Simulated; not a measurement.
Consider the cleavage of the Si–Sn bond: `C=C[SiH2][SnH3]` + HI → `C=C[SiH2]I` + `[SnH4]`.

Gas-phase electronic energies from the program, PBE0-D4/def2-TZVP geometries. CBS: MP2 limit from def2 TZ/QZ plus the TZ coupled-cluster correction, frozen cores. DFT in def2-TZVPP. B3LYP here is the variant with VWN-RPA as its local correlation; programs differ in this. Elements past krypton have def2 core potentials. For I, Sn outer-core shells are correlated without core-valence functions, which leaves a few kJ/mol of doubt a bond. One conformer a species, not always the lowest.

`C=C[SiH2][SnH3]`:

Cartesian coordinates in Å:
```
C 2.126 0.202 1.119
C 1.458 -0.056 -0.002
Si -0.159 -0.972 -0.044
Sn -2.057 0.591 -0.779
H 1.769 -0.136 2.088
H 3.058 0.759 1.121
H 1.868 0.312 -0.942
H -0.449 -1.505 1.316
H -0.096 -2.110 -1.003
H -1.685 1.330 -2.276
H -2.300 1.834 0.368
H -3.533 -0.250 -0.967
```

HI:

Cartesian coordinates in Å:
```
I -0.502 -0.051 0.627
H 0.502 0.051 -0.627
```

`C=C[SiH2]I`:

Z-matrix (Å, degrees):
```
Si
C 1 1.849
I 1 2.450 2 110.0
H 1 1.483 2 112.2 3 117.9
H 1 1.483 2 109.6 3 -118.7
C 2 1.330 1 121.9 3 116.6
H 2 1.088 1 119.1 3 -63.3
H 6 1.086 2 122.1 1 179.7
H 6 1.086 2 121.8 1 -0.4
```

`[SnH4]`:

Z-matrix (Å, degrees):
```
Sn
H 1 1.704
H 1 1.704 2 109.5
H 1 1.704 2 109.5 3 -120.0
H 1 1.704 2 109.5 3 120.0
```

```csv
level,ΔE (eV)
B3LYP-D4,-0.61
ωB97M-V,-0.67
B3LYP,-0.62
MP2/def2-TZVPP,-0.70
SCS-MP2/def2-TZVPP,-0.69
HF/def2-QZVPP,-0.79
MP2/def2-QZVPP,-0.71
CCSD/CBS(def2),-0.64
```

**Question.** What does CCSD(T)/CBS give? (Estimate.)

**Answer.** The program gave: -0.63 eV. The listed levels differ from it by 0.02, -0.04, 0.01, -0.07, -0.06, -0.16, -0.08, -0.01 eV.

Largest T1 diagnostic among the species: 0.013.

In def2-TZVPP, CCSD(T) changes the Hartree–Fock value by +0.17 eV (the triples alone add +0.01 eV) and MP2 changes it by +0.09 eV. From PBE to PBE0 (25 % exact exchange), in def2-TZVPP and without D4, ΔE moves by −0.05 eV.

CCSD(T)/CBS has its own doubt, a few kJ/mol and more with outer-core shells, so smaller differences from it don't rank the levels.

Wall times of runs on species here (2 to 12 atoms): PBE0-D4/def2-TZVPP single point (4 runs), 0.35 to 2.6 s each on 2 to 4 threads; CCSD(T)/def2-QZVPP single point (2 runs), 2.6 to 3.9 s each on 2 threads, plus one NVIDIA H100 GPU for one of the runs; PBE0-D4/def2-TZVP relaxation (4 runs), 2 to 30 s each on 2 to 4 threads; CCSD(T)/def2-TZVPP single point (4 runs), 0.8 s to 2.1 min each on 2 to 4 threads. They ran on various AMD EPYC, Arm Neoverse and Intel Xeon processors (where recorded). Some hosts and some GPUs were shared, and the program was a development build.
